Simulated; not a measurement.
Reactions of `BC([SiH3])OC`.

Computed with an electronic-structure code on PBE0-D4/def2-TZVP structures; ΔE is electronic, products minus reactants. CBS: MP2 limit from def2 TZ/QZ plus the TZ coupled-cluster correction, frozen cores. This one scheme is used for every species. Triplets are unrestricted, without spin–orbit coupling. Elements past krypton have def2 core potentials. For As, Sb, Sc outer-core shells are correlated without core-valence functions, which leaves a few kJ/mol of doubt a bond. Scalar relativity is left out up to krypton. Each species was taken in one conformer, which may not be the lowest. Close contacts that the SMILES don't draw, and that count in the energies: O···B 1.65 Å in `BC(O)OC`.

(1) Order these by ΔE at CCSD(T)/CBS, lowest first. (An estimate is asked.)
A. `BC([SiH3])OC` + `[NH2][SbH2]` → `[SiH3][NH][SbH2]` + `BCOC`
B. `BC([SiH3])OC` → `[CH2]` (triplet) + `BC(O)[SiH3]`
C. `BC([SiH3])OC` + H₂ → `BCOC` + SiH₄
D. `BC([SiH3])OC` + `[NH2][Sc]([OH])[OH]` → `[NH2][Sc]([OH])[O][SiH3]` + `BCOC`
E. `BC([SiH3])OC` → `B[SiH](C)CO`
F. `BC([SiH3])OC` → `B[SiH2]COC`
G. `BC([SiH3])OC` + H₂O → `BC(O)OC` + SiH₄
H. `BC([SiH3])OC` + `O[AsH2]` → `[SiH3]O[AsH2]` + `BCOC`

Largest T1 diagnostic: 0.016, for `[NH2][Sc]([OH])[OH]`.

## Answers

(1) D (-118.6 kJ/mol), H (-96.8 kJ/mol), A (-62.6 kJ/mol), E (-40.7 kJ/mol), C (-24.6 kJ/mol), F (+37.4 kJ/mol), G (+51.5 kJ/mol), B (+392.5 kJ/mol).

Wall times of runs on species here: PBE0-D4/def2-TZVP vibrational analysis (14 runs), 0.15 s to 3.1 min each. They ran on 2 to 4 threads of various AMD EPYC, Arm Neoverse and Intel Xeon processors (where recorded), plus one NVIDIA H100 GPU for one of the runs. Some shared hosts and GPUs; development build.
